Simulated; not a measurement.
A set of 12 reactions (ligand exchange), with CCSD(T)/CBS values in kJ/mol:

| reaction | ΔE |
| --- | --- |
| `[BH2][GaH][SiH3]` + `OB1CO1` → `BOB1CO1` + `[SiH3][GaH2]` | -122.8 |
| `CC(=S)[SiH2]O` + `O[SiH](O)S` → `O[SiH2]S[SiH](O)O` + `CC=S` | -73.0 |
| `[OH][GeH2][SiH3]` + NH₃ → `[NH2][GeH2][OH]` + SiH₄ | -0.4 |
| `O[SiH](O)/C=C\[SiH2]F` + `CN[SiH](O)O` → `CN([SiH2]F)[SiH](O)O` + `C=C[SiH](O)O` | -70.5 |
| `[SiH3]N[SiH2][SiH2]Cl` + H–F → `F[SiH2][SiH2]Cl` + `N[SiH3]` | -63.0 |
| `[SiH3]N[SiH2][SiH2]Cl` + CH₃OH → `CO[SiH2][SiH2]Cl` + `N[SiH3]` | -29.4 |
| `[OH][GeH2][SiH3]` + `C[SeH]` → `C[Se][GeH2][OH]` + SiH₄ | -60.4 |
| `C[SiH2]SCF` + `OC(F)(F)F` → `C[SiH2]OC(F)(F)F` + `FCS` | -34.6 |
| `CNCS[SiH3]` + `CC[TeH]` → `CC[Te][SiH3]` + `CNCS` | 5.9 |
| `CC(C)[SiH3]` + NH₃ → `N[SiH3]` + `CCC` | -53.2 |
| `[AlH2][SiH2][SiH3]` + `CC(C)N` → `CC(C)[NH][AlH2]` + `[SiH3][SiH3]` | -87.0 |
| `[CH3][Ga]([NH2])[CH2]F` + NH₃ → `[CH3][Ga]([NH2])[NH2]` + `CF` | -65.1 |

Isolated molecules relaxed with PBE0-D4/def2-TZVP; ΔE leaves out vibrations. CCSD(T)/CBS is the MP2 limit (def2-TZVPP, def2-QZVPP) plus CCSD(T) − MP2 in def2-TZVPP, frozen cores. This one scheme is used for every species. Functionals use def2-TZVPP. B3LYP here is the variant with VWN-RPA as its local correlation; programs differ in this. Elements past krypton have def2 core potentials. For Ga, Ge, Se, Te outer-core shells are correlated without core-valence functions, which leaves a few kJ/mol of doubt a bond. Scalar relativity is left out up to krypton. One conformer a species, not always the lowest.

Problem. Give the mean, mean absolute and largest difference (level minus CCSD(T)/CBS, kJ/mol) for: PBE-D4, PBE0-D4, B3LYP-D4, ωB97X-V, ωB97M-V, PBE, r2SCAN, PBE0, MP2/def2-TZVPP, CCSD/def2-TZVPP, CCSD(T)/def2-TZVPP, MP2/def2-QZVPP, SCS-MP2/def2-QZVPP, MP2/CBS(def2). (An estimate is asked.)

Solution. Computed: 
```tsv
level	mean	mean absolute	largest
PBE-D4	8.4	8.4	15.4
PBE0-D4	5.7	5.9	13.4
B3LYP-D4	-0.2	3.2	-5.7
ωB97X-V	-0.8	2.5	-6.9
ωB97M-V	-0.8	2.6	-6.1
PBE	6.5	8.9	15.3
r2SCAN	0.8	4.0	-11.2
PBE0	4.0	6.1	14.7
MP2/def2-TZVPP	-3.0	3.9	-9.5
CCSD/def2-TZVPP	-2.1	2.7	-4.8
CCSD(T)/def2-TZVPP	-0.6	1.4	-3.2
MP2/def2-QZVPP	-3.0	3.6	-9.1
SCS-MP2/def2-QZVPP	-5.1	5.1	-10.1
MP2/CBS(def2)	-2.5	3.5	-8.6
```

The largest T1 diagnostic in the set is 0.016, for `CC=S` (customary mark 0.02).

CCSD(T)/CBS is a level of theory with its own doubt, and the functionals carry their triple-zeta basis error, so these figures describe this set and don't rank the functionals.

Wall times of runs on species here (2 to 15 atoms): PBE-D4/def2-TZVPP single point (41 runs), 0.2 to 9.5 s each on 2 to 4 threads, plus one NVIDIA H100 GPU for 4 of the runs; B97M-V/def2-TZVPP single point (32 runs), 0.45 to 22 s each on 2 to 4 threads, plus one NVIDIA H100 GPU for one of the runs; MP2/def2-QZVPP single point (34 runs), 5.5 to 62 s each on 2 to 4 threads, plus one NVIDIA H100 GPU for 4 of the runs; PBE0-D4/def2-TZVP vibrational analysis (31 runs), 1.2 s to 5.2 min each on 2 to 4 threads. They ran on various AMD EPYC, Arm Neoverse and Intel Xeon processors (where recorded). Some hosts and some GPUs were shared, and the program was a development build.
